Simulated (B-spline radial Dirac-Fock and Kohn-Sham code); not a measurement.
**Internal conversion coefficients of Hs at 2000 keV**

Z = 108 (hassium), transition energy 2000 keV. The computed values come from a radial finite-basis atomic code: a Dirac-Hartree-Slater potential of the neutral atom with a Latter tail (no hole, which puts coefficients of high multipoles low close above an edge), finite nucleus with surface currents. Subshells that would emit electrons below 1 keV are left out, and so is internal pair formation.

The run's input, task.json:

```json
{"items": [{
  "Z": 108,
  "q": 0,
  "cfg": [[1, 0, 2], [2, 0, 2], [2, 1, 6], [3, 0, 2], [3, 1, 6], [3, 2, 10], [4, 0, 2], [4, 1, 6], [4, 2, 10], [4, 3, 14], [5, 0, 2], [5, 1, 6], [5, 2, 10], [5, 3, 14], [6, 0, 2], [6, 1, 6], [6, 2, 6], [7, 0, 2]],
  "A": 269,
  "rrms": 5.9666,
  "do": "conversion",
  "gamma": [2000],
  "edges": {"K": 174087.47, "L1": 34852.36, "L2": 33946.07, "L3": 25036.12, "M1": 9268.73, "M2": 8820.56, "M3": 6679.22, "M4": 5963.47, "M5": 5579.51, "N1": 2600.99, "N2": 2382.17, "N3": 1778.35, "N4": 1432.46, "N5": 1330.66, "N6": 874.4, "N7": 844.68, "O1": 650.63, "O2": 554.22, "O3": 385.82, "O4": 243.76, "O5": 219.25, "P1": 110.65, "P2": 77.63}
}]}
```

Launch: `python xray2_run.py task.json out`

```
subshell  electron energy (keV)        E2        E5        M1        M2        M5
       K                1825.91   0.00584    0.0298    0.0168    0.0388    0.0987
      L1                1965.15   0.00114   0.00852   0.00342   0.00844    0.0288
      L2                1966.05  0.000384   0.00698  0.000663   0.00177    0.0101
      L3                1974.96  2.19e-05  0.000269  9.15e-06  3.75e-05   0.00173
      M1                1990.73  0.000280   0.00225  0.000841   0.00211   0.00758
      M2                1991.18  0.000107   0.00203  0.000184  0.000497   0.00296
      M3                1993.32  6.63e-06  8.59e-05  2.72e-06  1.15e-05  0.000570
      M4                1994.04  7.37e-08  4.52e-06  1.85e-08  1.63e-07  1.50e-05
      M5                1994.42  6.07e-08  4.53e-07  3.93e-08  5.38e-08  1.69e-06
      N1                1997.40  8.14e-05  0.000664  0.000244  0.000614   0.00224
      N2                1997.62  3.14e-05  0.000600  5.38e-05  0.000146  0.000874
      N3                1998.22  1.98e-06  2.60e-05  8.06e-07  3.45e-06  0.000174
      N4                1998.57  2.59e-08  1.61e-06  6.50e-09  5.77e-08  5.37e-06
      N5                1998.67  2.12e-08  1.60e-07  1.37e-08  1.88e-08  6.07e-07
      N6                1999.13  1.87e-11  3.55e-10  8.34e-12  1.63e-11  2.12e-09
      N7                1999.16  6.37e-11  2.38e-10  4.77e-11  5.84e-11  2.44e-10
   total                          0.00794    0.0517    0.0223    0.0527     0.155
```

Q: For a pure M5 transition, what fraction of decays emits a photon?

A: 1/(1 + α) = 0.866 with the total α = 0.155; the total includes the outer subshells that are not listed, and pair formation is not counted.
